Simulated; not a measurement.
Numerical settings for neutral fermium, [Rn] 5f12 7s2. All-electron calculation, Dirac Kohn-Sham, PBE, spin-unpolarised, spherical densities, finite nucleus; open shells are shared between the two j in proportion to 2j + 1; Fermi nuclear charge, rms radius 5.89 fm (estimated from 0.836 A^(1/3) + 0.57 fm). Program: a radial shooting solver on a logarithmic mesh with Libxc functionals. The defaults (mesh step 0.008 in ln r, mesh end at 40 bohr or more with all orbitals vanishing there, Anderson mixing 0.5 over 9 steps, residual threshold near 1e-9 with the energy settled to 1e-9 hartree or 1e-11 of itself, here a cap of 72 iterations) give E = -34881.156 hartree and 5f7/2 at -4.005 eV in 16 iterations. Run on one thread of a shared host, so times are rough (Arm Neoverse N1): 0.29 s of CPU time, 0.29 s wall, 16 iterations on 2440 mesh points. Changes against that run (0 stands for a change within the tolerance of the run):

setting	iterations	converged	E (mhartree)	e(5f7/2) (meV)	CPU (s)
mesh step in ln r 0.012	16	yes	0	0	0.2
mesh step in ln r 0.2	4	no	diverged	-	0.01
mesh step in ln r 0.03	16	yes	+0.0342	-0.00455	0.1
mesh end (bohr) 8	16	yes	+12	+489	0.26
mesh end (bohr) 5	16	level above zero	+243	+3.5e+03	0.22
residual threshold 1e-05	12	yes	0	-0.103	0.24
residual threshold 1e-13	25	yes	0	0	0.35
mixing 1.5	20	yes	0	0	0.36
linear mixing, mixing 1	72	no	+2.27e+06	+4.02e+03	4.7
linear mixing, mixing 0.8	72	no	+7.52e+04	+565	2.5
mixing history 3	20	yes	0	0	0.31
iteration cap 2	2	no	+1.71e+03	-9.53e+03	0.06

Settled on a wrong energy, with an occupied level pushed above zero by the early mesh end: mesh end (bohr) 5 (+0.243 hartree). Apart from these: settings that end as converged yet miss the energy by more than 1 mhartree: mesh end (bohr) 8 (+0.012 hartree). A mesh that ends early acts as a hard wall.
